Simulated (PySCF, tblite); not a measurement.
Isomers of C3H9FO3Si2. Computed values, GFN2-xTB/tblite, gas phase, harmonic and unscaled. The method is semi-empirical: single wavenumbers can be off by several per cent or more. Modes of hydrogen on silicon can be 10 to 20 % off. One conformer each.

Electronic energies: PBE0/pcSseg-1 single points on the GFN2-xTB geometries (PySCF, gas phase).

| SMILES | electronic energy, lowest = 0 (kJ/mol) |
| --- | --- |
| CCO[C@@H]1O[Si@@H](F)O[SiH2]1 | 142.8 |
| F[Si]1(O[SiH3])OCCCO1 | 0.0 |
| COC[C@@H]1O[Si@H](F)O[SiH2]1 | 170.2 |
| CO[C@H](F)[SiH2][SiH2]C(=O)O | 605.9 |

**Question.** How do GFN2-xTB zero-point energies change the relative energies?

**Answer.** 
| SMILES | ZPE (kJ/mol) | of it from modes above 1550 cm⁻¹ | electronic (kJ/mol) | with ZPE, lowest = 0 (kJ/mol) | lowest mode (cm⁻¹) | rings |
| --- | --- | --- | --- | --- | --- | --- |
| F[Si]1(O[SiH3])OCCCO1 | 325.8 | 146.8 | 0.0 | 0.0 | 6 | 1 |
| CCO[C@@H]1O[Si@@H](F)O[SiH2]1 | 324.7 | 149.4 | 142.8 | 141.7 | 36 | 1 |
| COC[C@@H]1O[Si@H](F)O[SiH2]1 | 323.9 | 147.8 | 170.2 | 168.3 | 41 | 1 |
| CO[C@H](F)[SiH2][SiH2]C(=O)O | 302.0 | 153.9 | 605.9 | 582.0 | 5i | 0 |

The zero-point energies span 23.8 kJ/mol, from `CO[C@H](F)[SiH2][SiH2]C(=O)O` to `F[Si]1(O[SiH3])OCCCO1`. Slightly imaginary modes are left out of the zero-point energy: `CO[C@H](F)[SiH2][SiH2]C(=O)O` 5.2i cm⁻¹. The order is unchanged.

**Question.** And how do the electronic energies of GFN2-xTB itself compare?

**Answer.** `F[Si]1(O[SiH3])OCCCO1` 0.0; `CCO[C@@H]1O[Si@@H](F)O[SiH2]1` 148.2; `COC[C@@H]1O[Si@H](F)O[SiH2]1` 178.1; `CO[C@H](F)[SiH2][SiH2]C(=O)O` 777.1 kJ/mol, lowest = 0. Against the energies above, taken from the same isomer `F[Si]1(O[SiH3])OCCCO1`, the largest difference is 171.2 kJ/mol.

Wall times with 18 atoms in the input: PBE0/pcSseg-1 NMR shielding in PySCF (4 runs), 63 s to 1.9 min each. They ran on one thread of Arm Neoverse N1 or Intel Xeon at 2.5 GHz. Each time covers all that its run computed. The hosts were shared with other jobs, which can slow a run.
